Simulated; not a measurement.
Computed order of ionisation of americium. At each step one electron was removed from each of the four highest sub-shells of the ion before, moves of one valence electron (up to charge 6) and mostly the configuration listed by NIST too were tried, and the lowest configuration was kept. Level of theory: Dirac Kohn-Sham, PBE, spin-unpolarised, spherical densities, finite nucleus; Fermi nuclear charge, rms radius of each element as measured or else 0.836 A^(1/3) + 0.57 fm (a radial shooting solver on a logarithmic mesh with Libxc functionals). Sub-shells are occupied by j as written (lower j first in brackets).

species                  lowest configuration found                                               NIST configuration  margin to the next tried (eV)  IE (eV)  NIST IE (eV)       kind
Am                      [Rn] 5f(5/2: 6, 7/2: 1) 7s2                                                             same                          1.316    6.375         5.974       exp.
Am+                     [Rn] 5f(5/2: 6, 7/2: 1) 7s1                                                             same                          0.523   11.832          11.7  semi-emp.
Am2+                        [Rn] 5f(5/2: 6, 7/2: 1)                                                             same                          2.003   21.591          21.7  semi-emp.
Am3+                        [Rn] 5f(5/2: 6, 7/2: 0)                                                             same                          1.266   37.132          36.8  semi-emp.
Am4+                        [Rn] 5f(5/2: 5, 7/2: 0)                                                             same                         11.647   52.960            50     theory
Am5+                        [Rn] 5f(5/2: 4, 7/2: 0)                                                             same                         12.193   69.995            68     theory
Am6+                        [Rn] 5f(5/2: 3, 7/2: 0)                                                             same                          9.442   88.091            95     theory
Am7+                        [Rn] 5f(5/2: 2, 7/2: 0)  [Hg] 5f(5/2: 3, 7/2: 0) 6p(1/2: 2, 3/2: 3) lies 6.367 eV higher                          6.367   107.14           110     theory
Am8+                        [Rn] 5f(5/2: 1, 7/2: 0)                                           differs (not computed)                          3.004   126.46           125     theory
Am9+     [Hg] 5f(5/2: 1, 7/2: 0) 6p(1/2: 2, 3/2: 3)                                           differs (not computed)                          0.618   141.33           141     theory
Am10+    [Hg] 5f(5/2: 1, 7/2: 0) 6p(1/2: 2, 3/2: 2)                                           differs (not computed)                          2.634   156.49           163     theory
Am11+    [Hg] 5f(5/2: 1, 7/2: 0) 6p(1/2: 2, 3/2: 1)                                           differs (not computed)                          4.785   171.90           184     theory
Am12+    [Hg] 5f(5/2: 1, 7/2: 0) 6p(1/2: 2, 3/2: 0)                                                             same                          7.070   197.05           206     theory
Am13+                       [Hg] 6p(1/2: 2, 3/2: 0)                                                             same                         10.142   226.73           225     theory

Reference values: NIST Atomic Spectra Database (exp. = measured, semi-emp. = semi-empirical, theory = theoretical value adopted there). Spin polarisation and multiplet splitting are left out, so open shells lie too high by an amount that depends on their filling.

Beside tabulated values, note that spin-unpolarised runs miss the spin-polarisation part of the exchange energy of open shells.

Time and hardware: 15 timed runs behind this took 0.23 to 5.4 s of wall time each (median 0.24 s), on one thread (processor not recorded).
